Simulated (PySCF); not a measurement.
Isomers of C5H13N2 (doublet state), one GFN2-xTB conformer each. Single-point energies are computed at B3LYP/pcH-1 (PySCF, gas phase, no added dispersion term), electronic only. GFN2-xTB treats the open shell by occupation alone, and not every SCF solution was tested for stability.

```
           SMILES  GFN2-xTB relative energy (kcal/mol)
CC[C@@H](N)[CH]NC                                  0.6
      CC[C](CN)CN                                 11.6
       C[CH]CNCCN                                 12.0
        CCC[N]CCN                                  0.0
```

Conformers: `[CH3:1][CH2:2][C@@H:3]([NH2:4])[CH:5][NH:6][CH3:7]` (doublet state) with C1–C2–C3–N4 172°, C2–C3–N4–H 62° and -56°, C2–C3–C5–N6 162°, C3–C5–N6–C7 143°; `[CH3:1][CH2:2][C:3]([CH2:4][NH2:5])[CH2:6][NH2:7]` (doublet state) with C1–C2–C3–C4 107°, C2–C3–C4–N5 -50°, C3–C4–N5–H -65° and 177°, C2–C3–C6–N7 -144°, C3–C6–N7–H 61° and 180°; `[CH3:1][CH:2][CH2:3][NH:4][CH2:5][CH2:6][NH2:7]` (doublet state) with C1–C2–C3–N4 161°, C2–C3–N4–C5 -176°, C3–N4–C5–C6 -179°, N4–C5–C6–N7 58°, C5–C6–N7–H 61° and -55°; `[CH3:1][CH2:2][CH2:3][N:4][CH2:5][CH2:6][NH2:7]` (doublet state) with C1–C2–C3–N4 -173°, C2–C3–N4–C5 -125°, C3–N4–C5–C6 90°, N4–C5–C6–N7 62°, C5–C6–N7–H -60° and 60°.

Q: What does B3LYP/pcH-1 give for the same structures?

A: 
| SMILES | B3LYP/pcH-1 E (Eh) | B3LYP/pcH-1 (kcal/mol) | GFN2-xTB (kcal/mol) | point group |
| --- | --- | --- | --- | --- |
| CC[C@@H](N)[CH]NC | -307.83315 | 0.0 | 0.6 | C1 |
| CC[C](CN)CN | -307.82891 | 2.7 | 11.6 | C1 |
| CCC[N]CCN | -307.82645 | 4.2 | 0.0 | C1 |
| C[CH]CNCCN | -307.82242 | 6.7 | 12.0 | C1 |

GFN2-xTB puts CCC[N]CCN lowest instead; measured from each level's own lowest isomer, the values differ by up to 8.9 kcal/mol (CC[C](CN)CN: 11.6 against 2.7). Neighbours under 5.0 kcal/mol apart (CC[C@@H](N)[CH]NC and CC[C](CN)CN; CC[C](CN)CN and CCC[N]CCN; CCC[N]CCN and C[CH]CNCCN) can change places with a better method, another conformer or zero-point energy.

Timing: 4 timed runs behind this (inputs of 20 atoms) needed 78 to 93 s of wall time each, on one thread of Arm Neoverse V1 or Arm Neoverse V2. The hosts were shared, so the times are rough.
